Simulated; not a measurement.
The numbers below are computed, except where a source is named.
Ts, 117 electrons, occupied as [Rn] 5f14 6d10 7s2 7p5 (a chosen configuration; the ground configuration is not known). Code: a radial shooting solver on a logarithmic mesh with Libxc functionals. Model: scalar-relativistic Kohn-Sham, TASK exchange with Perdew-Wang LDA correlation, spin-unpolarised, spherical densities, finite nucleus; meta-GGA in the generalised Kohn-Sham scheme; Fermi nuclear charge, rms radius 6.13 fm (estimated from 0.836 A^(1/3) + 0.57 fm).

X-ray form factor f0, the Fourier transform of the density (f0(0) = 117):

sin(theta)/lambda (1/angstrom),f0 (electrons)
0.05,115.309
0.1,110.978
0.15,105.461
0.2,99.797
0.25,94.399
0.3,89.341
0.4,80.211
0.5,72.344
0.6,65.643
0.8,55.040
1,47.100
1.25,39.754
1.5,34.389
2,26.631

Run time: the run behind this took 0.14 s of wall time on one thread (processor not recorded).
